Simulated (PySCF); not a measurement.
C₃H₄N₂, charge +1, doublet, geometry from GFN2-xTB (a state made from the parent by changing its charge; the spin is typed, not shown lowest). Base run: PBE/6-31G* in PySCF.

Geometry (Å):
```xyz
9

C     -0.8734    -0.8092     0.0232
C     -0.9358     0.5694    -0.3140
N      0.3086     1.0472    -0.1444
C      1.1172    -0.0035     0.1615
N      0.3825    -1.0830     0.3141
H     -1.6825    -1.5068     0.1535
H     -1.8019     1.1803    -0.5011
H      0.6101     2.0003    -0.3243
H      2.1886     0.0374     0.2599
```
Charge +1, spin multiplicity 2.
Orbitals are unrestricted.
All else is at PySCF's defaults.

Variants of this job, named by their change:

```
change                                      E (Eh)  HOMO (eV)  <S^2>  core-seconds (rough)                outcome
--------------------------------------  ----------  ---------  -----  --------------------  ---------------------
base                                    -225.61961     -12.44  0.757                     9              converged
functional = b97m_v                              -          -      -                     -  cut at the time limit
functional = m06l                       -225.86327     -12.75  0.763                    20              converged
functional = wb97m_v                             -          -      -                     -  cut at the time limit
functional = blyp; dispersion = d3zero  -225.81785     -12.27  0.756                     9              converged
functional = blyp                       -225.81416     -12.27  0.756                    10              converged
functional = m06                        -225.73236     -13.97  0.763                    20              converged
functional = tpssh                      -225.91141     -13.09  0.765                    20              converged
functional = scan                       -225.79863     -12.73  0.773                    20              converged
functional = camb3lyp                   -225.77680     -15.33  0.766                    20              converged
functional = pbe0                       -225.63465     -13.97  0.767                    10              converged
functional = bhandhlyp                  -225.76379     -15.18  0.776                    10              converged
functional = o3lyp                      -225.82304     -13.09  0.761                    10              converged
```

Absolute energies of different levels of theory aren't comparable as measures of quality.

Open shells are given as the SCF converged; they aren't shown to be the lowest states, and a large step between rows can be another state.
